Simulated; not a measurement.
All-electron atom: Ne4+ in [He] 2s2 2p(up 1.5, down 0.5) (fractional occupations, a model configuration).

Calculated with a radial shooting solver on a logarithmic mesh with Libxc functionals: scalar-relativistic Kohn-Sham, SCAN, spin-polarised, spherical densities, finite nucleus; meta-GGA in the generalised Kohn-Sham scheme; Fermi nuclear charge, rms radius 3.0055 fm.

Energy parts (Ry):
| part | energy |
|---|---|
| total | -241.37774 |
| kinetic | 241.58764 |
| electron-nucleus | -535.23443 |
| Hartree | 71.31260 |
| exchange-correlation | -19.04354 |

Orbitals (lengths in bohr, moments of r in powers of bohr):
1s up: occ. 1; eigenvalue (Ry) -70.60764; <r^2> 0.03346
1s down: occ. 1; eigenvalue (Ry) -70.47141; <r^2> 0.03326
2s up: occ. 1; eigenvalue (Ry) -9.90523; <r^2> 0.6789
2s down: occ. 1; eigenvalue (Ry) -9.59642; <r^2> 0.6959
2p up: occ. 1.5; eigenvalue (Ry) -8.18642; <r^2> 0.6082
2p down: occ. 0.5; eigenvalue (Ry) -7.83700; <r^2> 0.6309

The highest occupied level is 2p down at -106.63 eV. The spin density at the nucleus is -0.0130 e/bohr^3 (1s -0.9406, 2s 0.9276). The electron density at the nucleus is 661.4 e/bohr^3 (large components only). The density falls to 0.001 e/bohr^3 at r = 2.00 bohr. Summed over all electrons, <r^2> = 2.669 bohr^2, which gives a Langevin (diamagnetic) susceptibility term of -2.11 x 10^-6 cm^3/mol. Spin moment in Bohr magnetons: 1.

Time and hardware: the calculation behind this took 0.09 s (wall time) on one thread (processor not recorded).
